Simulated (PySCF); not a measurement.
# Computed structure and properties of ReH6

System: ReH6 (doublet; a saddle point, relaxed within its symmetry); start: displaced along the imaginary mode (D3). Method: PySCF 2.14.0, UKS PBE0, Re def2-SVP with ECP60, H def2-SVP; non-relativistic Hamiltonian with scalar-relativistic core potentials where named; density fitting; no spin-orbit coupling.

Input of the relaxation:

```python
mol = gto.M(atom='''
Re    -0.00000     0.00000    -0.00000
H      0.57746    -0.22391     1.67405
H     -0.22391     0.57746    -1.67405
H      1.67405    -0.57746     0.22391
H     -0.57746     1.67405    -0.22391
H     -1.67405     0.22391    -0.57746
H      0.22391    -1.67405     0.57746''',
    basis={'Re': 'def2-SVP', 'H': 'def2-SVP'},
    ecp={'Re': 'def2-SVP'},
    charge=0, spin=1)
mf = dft.UKS(mol, xc='PBE0')
mf.grids.atom_grid = (50, 194)
mf = mf.density_fit()  # fitting sets: Re def2-universal-JKFIT, H def2-universal-JKFIT
mf.conv_tol = 1e-08; mf.max_cycle = 55
mf.kernel(dm0)  # dm0: converged density of the start geometry
# quasi-Newton relaxation in Cartesian coordinates to a largest gradient under 0.00045 Eh/bohr, steps kept in the point group
```

Run from Python with OMP_NUM_THREADS=2; the lines above give its settings. Where DIIS fails, smearing, a level shift and second-order steps follow.
It took 10 s on 2 threads of Arm Neoverse V2, with other jobs on the host, from the converged density of the start.

Course of the relaxation:

```
step  energy above end (eV)  largest force component within the symmetry (eV/Å)
   0                 2.4164                                               0.718
   1                 1.7350                                               0.861
   2                 1.0594                                               0.746
   3                 0.3371                                               0.404
   4                 0.0928                                               0.209
   5                 0.0077                                               0.098
   6                 0.0005                                               0.022
   7                 0.0000                                               0.006
```

Relaxed geometry (D3h):

```xyz
7

Re    0.0000    0.0000    0.0000
H     0.6032    0.3239    1.5293
H     0.3239    0.6032   -1.5293
H     1.5293   -0.6032   -0.3239
H    -0.6032    1.5293    0.3239
H    -1.5293   -0.3239   -0.6032
H    -0.3239   -1.5293    0.6032
```

```
   contact      Å
Re1–H2 (H)  1.676
Re1–H3 (H)  1.676
Re1–H4 (H)  1.676
Re1–H5 (H)  1.676
Re1–H6 (H)  1.676
Re1–H7 (H)  1.676
```

On the finer grid (75, 302):

```yaml
HOMO: -8.01 eV
LUMO: -3.90 eV
Dipole_about_the_centre_of_mass: 0.00 D
Spin_squared: 0.773
Set_of_Mulliken_populations_of_Re1_outside_the_core_potential: s 2.88, p 6.32, d 5.22, f 0.02
D3_BJ_dispersion_energy_not_in_the_energies: -0.089 eV
```

```
atom  Mulliken (e)  Löwdin (e)  spin (e)
 Re1          0.56        0.18      1.34
  H2         -0.09       -0.03     -0.06
  H3         -0.09       -0.03     -0.06
  H4         -0.09       -0.03     -0.06
  H5         -0.09       -0.03     -0.06
  H6         -0.09       -0.03     -0.06
  H7         -0.09       -0.03     -0.06
```

On the grid (50, 194), as all that follows. Harmonic modes: 5 unstable, so a saddle point once the symmetry is let go (counted below −25 cm⁻¹); lowest -882 cm⁻¹ (negative: unstable), highest 2129 cm⁻¹, zero-point energy 1.001 eV. These wavenumbers are uncertain by 10 to 30 cm⁻¹.

Taking off one H (charge -1, singlet; the rest: doublet) in vacuum, both parts rigid, costs 11.93 eV; the small basis without counterpoise inflates it. Most of it is the attraction of opposite charges; other ways to part are cheaper, and one spin state was tried for the rest.

Rigid scan of H along the line from its metal:

| distance to H2 (Å) | energy (eV) |
| --- | --- |
| 1.38 | 1.099 |
| 1.48 | 0.416 |
| 1.58 | 0.089 |
| 1.68 | 0.000 |
| 1.78 | 0.066 |
| 1.88 | 0.229 |
| 2.08 | 0.706 |
| 2.38 | 1.467 |
| 2.78 | 2.050 |
| 3.28 | 2.274 |

One start shape was tried, so this needn't be the lowest isomer.

Open shells may have lower solutions than the one found.
